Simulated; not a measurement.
CH3BCl2⁺, that is BCl2Me with one electron fewer. Charge 1, multiplicity 2. Geometry PBE-D4/def2-SVP, that of the neutral singlet; atoms count from 1.

Cartesian coordinates in Å:
```
B 0.319 0.160 -0.719
Cl 2.059 0.011 -0.986
Cl -0.687 0.565 -2.112
C -0.306 -0.103 0.690
H -0.467 -1.201 0.789
H -1.293 0.381 0.823
H 0.374 0.187 1.515
```

**Question.** Estimate the Mulliken populations from the PBE0/def2-TZVP orbitals of the program.

**Answer.** 
| atom | charge (e) | spin (α − β) |
| --- | --- | --- |
| B1 | 0.14 | -0.07 |
| Cl2 | 0.31 | 0.50 |
| Cl3 | 0.32 | 0.51 |
| C4 | -0.39 | 0.02 |
| H5 | 0.21 | 0.00 |
| H6 | 0.20 | 0.01 |
| H7 | 0.20 | 0.01 |
Mulliken values and Mayer orders depend strongly on the basis.

**Question.** Where does the spin sit?

**Answer.** Summed by element: B -0.07, Cl 1.02, C 0.02, H 0.03, of 1 unpaired in all. Largest on single atoms: Cl3 0.51, Cl2 0.50, B1 -0.07.

**Question.** And the Mayer bond orders between bonded heavy atoms (over 0.3)?

**Answer.** B1–Cl2 1.21 (1.77 Å); B1–Cl3 1.21 (1.77 Å); B1–C4 1.16 (1.56 Å). Values over 0.3 also appear between atoms too far apart for a bond (Cl2–Cl3 0.40 at 3.02 Å); they arise where an orbital or an unpaired electron spreads over both atoms.
